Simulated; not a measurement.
Reactions of CH₅BTe (`B[Te]C`).

Isolated molecules relaxed with PBE0-D4/def2-TZVP; ΔE leaves out vibrations. CCSD(T)/CBS is the MP2 limit (def2-TZVPP, def2-QZVPP) plus CCSD(T) − MP2 in def2-TZVPP, frozen cores. This one scheme is used for every species. DFT in def2-TZVPP. Elements past krypton have def2 core potentials. For Ge, Mo, Te outer-core shells are correlated without core-valence functions, which leaves a few kJ/mol of doubt a bond. Scalar relativity is left out up to krypton. Each species was taken in one conformer, which may not be the lowest.

```
                                                                     reaction  ωB97X-V (eV)
                                          `B[Te]C` + `C=N` → `C[Te]C=N` + BH₃          1.09
                               `B[Te]C` + `N[SiH2]F` → `C[Te][SiH](N)F` + BH₃          0.34
`B[Te]C` + `C[N]=[Mo](=[O])([OH])[F]` → `C[N]=[Mo](=[O])([F])[O]C` + `B[TeH]`          0.50
                        `B[Te]C` + `[SiH3][SiH3]` → `C[Te][SiH2][SiH3]` + BH₃          0.26
                      `B[Te]C` + `B[O][GeH2][CH3]` → `CB[Te]C` + `B[O][GeH3]`         -0.09
                                       `B[Te]C` + `NC=O` → `CNC=O` + `B[TeH]`          0.27
```

**Question.** Give the CCSD(T)/CBS values in the same order. (Estimate.)

**Answer.** The calculation gave: 1.15, 0.39, 0.61, 0.27, -0.06, 0.37 eV.

Largest T1 diagnostic: 0.022, for `C[N]=[Mo](=[O])([OH])[F]`.

Wall-clock times of runs on species here: PBE0-D4/def2-TZVP vibrational analysis (11 runs), 3.5 s to 2.8 min each. They ran on 2 to 8 threads of various AMD EPYC, Arm Neoverse and Intel Xeon processors (where recorded), plus one NVIDIA H100 GPU for one of the runs. Some shared hosts and GPUs; development build.
